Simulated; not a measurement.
All-electron atom: the plutonium ion Pu8+ in [Xe] 4f14 5d10 5f3 6s1 6p3 7s1 (not the ground configuration). Method: scalar-relativistic Kohn-Sham, OLYP, spin-polarised, spherical densities, point nucleus; open shells are filled with parallel spins first (spin-orbit coupling, left out, can overturn this in heavy ions); computed with a radial shooting solver on a logarithmic mesh with Libxc functionals.

Normalised radial functions P(r) = r R(r), r in bohr:

```
   r/bohr * 5d down, o 6s up, + 6p down (the largest magnitude, 1.21, reaches the edge; | marks zero, & curves that meet)
  0.00282                             &  o
 0.003821                             *+ o
 0.005138                             *+ o
 0.006963                             *+ o
 0.009437                             * &
  0.01279                             |& +
   0.0172                            o|* +
   0.0233                          o  | * +
  0.03158                        o    |   &
   0.0428                         o   |  +  *
  0.05801                            o+        *
  0.07799                         +   |   o      *
   0.1057                       +     |      o  *
   0.1433                          +  | *o
   0.1942                   *   o     |   +
    0.261             *      o        |       +
   0.3538                    *        |o+
   0.4794                    +        |          * o
   0.6498                  +          |       o                  *
   0.8806                 o           |  +                       *
    1.184     o                       |               *  +
    1.605          o                  |    *               +
    2.175                      o      |*          +
    2.947                            o*  +
    3.963                             &
     5.37                             &
    7.278                             &
```

5d down: eigenvalue -220.52 eV, 2 radial nodes at r = 0.151, 0.411 bohr, <r> = 0.821 bohr, 90 % of the charge inside 1.18 bohr. 6s up: eigenvalue -157.13 eV, 5 radial nodes at r = 0.0148, 0.0610, 0.157, 0.344, 0.740 bohr, <r> = 1.30 bohr, 90 % of the charge inside 1.81 bohr. 6p down (empty): eigenvalue -117.65 eV, 4 radial nodes at r = 0.0578, 0.164, 0.375, 0.834 bohr, <r> = 1.53 bohr, 90 % of the charge inside 2.14 bohr.

The run behind this needed 0.39 s of wall time on one thread (processor not recorded).
